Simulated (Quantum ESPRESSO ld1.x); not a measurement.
All-electron atom: Po47+ in [Kr] 4d1 (the NIST ground configuration).

Method: Dirac Kohn-Sham, BLYP, spin-unpolarised, spherical densities, point nucleus; open shells are shared between the two j in proportion to 2j + 1; computed with ld1.x of Quantum ESPRESSO 7.5.

Energy parts (hartree):
| part | energy |
|---|---|
| total | -20711.16 |
| kinetic | 24614.00 |
| electron-nucleus | -49215.23 |
| Hartree | 4203.29 |
| exchange-correlation | -313.22 |

Orbitals (lengths in bohr, moments of r in powers of bohr):
| orbital | occ. | eigenvalue (hartree) | <r^4> | <1/r> | small-component weight |
|---|---|---|---|---|---|
| 1s1/2 | 2 | -3509.38 | 3.131e-07 | 105.4 | 1.03e-01 |
| 2s1/2 | 2 | -704.172 | 0.00004421 | 26.18 | 2.40e-02 |
| 2p1/2 | 2 | -680.297 | 0.00002593 | 26.10 | 2.41e-02 |
| 2p3/2 | 4 | -589.883 | 0.00004297 | 20.54 | 2.10e-02 |
| 3s1/2 | 2 | -233.717 | 0.001504 | 9.721 | 8.31e-03 |
| 3p1/2 | 2 | -223.205 | 0.001289 | 9.620 | 8.25e-03 |
| 3p3/2 | 4 | -202.264 | 0.001833 | 8.169 | 7.40e-03 |
| 3d3/2 | 4 | -185.563 | 0.001166 | 8.052 | 7.25e-03 |
| 3d5/2 | 6 | -181.099 | 0.001293 | 7.735 | 7.02e-03 |
| 4s1/2 | 2 | -108.640 | 0.02225 | 4.623 | 3.61e-03 |
| 4p1/2 | 2 | -104.033 | 0.02180 | 4.544 | 3.53e-03 |
| 4p3/2 | 4 | -97.2251 | 0.02830 | 4.048 | 3.26e-03 |
| 4d3/2 | 0.4 | -90.0616 | 0.02584 | 3.931 | 3.12e-03 |
| 4d5/2 | 0.6 | -88.6178 | 0.02768 | 3.823 | 3.05e-03 |

The highest occupied level is 4d5/2 at -2411.4 eV. The density falls to 0.001 e/bohr^3 at r = 0.91 bohr.

Timing: the calculation behind this took 0.87 s of wall time on one thread (processor not recorded).
